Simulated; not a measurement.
Reaction (ligand exchange at the Al–O bond): `[F][Al]([F])[O]CC(F)(F)F` + NH₃ → `[NH2][Al]([F])[F]` + `OCC(F)(F)F`

Isolated molecules relaxed with PBE0-D4/def2-TZVP; ΔE leaves out vibrations. CBS: MP2 limit from def2 TZ/QZ plus the TZ coupled-cluster correction, frozen cores. This one scheme is used for every species. Functionals use def2-TZVPP. Each species was taken in one conformer, which may not be the lowest. Close contacts that the SMILES don't draw, and that count in the energies: F···Al 2.03 Å in `[F][Al]([F])[O]CC(F)(F)F`.

(1) Is it downhill or uphill in electronic energy at CCSD(T)/CBS, and by how much? (An estimate is asked.)

(2) What do these levels give: LDA (SPW92), r2SCAN0-D4, BHLYP-D4, ωB97X-V, ωB97M-V, revPBE, LC-ωPBE, RPA@PBE/def2-TZVPP, MP2/def2-SVP, HF/def2-QZVPP, SCS-MP2/def2-QZVPP, CCSD/CBS(def2)? (Estimate.)

Largest T1 diagnostic among the species: 0.012.

Answers

(1) Computed: Uphill: ΔE = +51.0 kJ/mol.

(2) The calculation gave: LDA (SPW92) 50.2, r2SCAN0-D4 52.6, BHLYP-D4 49.7, ωB97X-V 49.4, ωB97M-V 50.9, revPBE 35.7, LC-ωPBE 42.7, RPA@PBE/def2-TZVPP 52.0, MP2/def2-SVP 57.8, HF/def2-QZVPP 42.4, SCS-MP2/def2-QZVPP 48.4, CCSD/CBS(def2) 48.5 kJ/mol.

In def2-TZVPP, CCSD(T) changes the Hartree–Fock value by +10.5 kJ/mol (the triples alone add +2.5 kJ/mol) and MP2 changes it by +8.9 kJ/mol. The D4 term adds +6.8 kJ/mol with B3LYP and +4.0 kJ/mol with PBE0; it sums over pairs of atoms, weighted by their polarisabilities, and B3LYP, whose exchange is more repulsive, gets the larger term. Leaving LDA and LC-ωPBE aside and taking each functional with its dispersion term where it has one, the values, not all of them listed here, spread over 10.0 kJ/mol, from revPBE-D4 to r2SCAN-D4. LDA lies +9.3 kJ/mol from PBE without D4.

B3LYP here is the variant with VWN-RPA as its local correlation; programs differ in this.

Wall times of runs on species here (4 to 11 atoms): revPBE-D4/def2-TZVPP single point (4 runs), 0.56 to 16 s each on 2 to 4 threads, plus one NVIDIA H100 GPU for one of the runs; PBE0-D4/def2-TZVP vibrational analysis (3 runs), 7.5 to 39 s each on 2 to 4 threads. They ran on various AMD EPYC and Arm Neoverse processors. The hosts and some GPUs were shared, and the program was a development build.
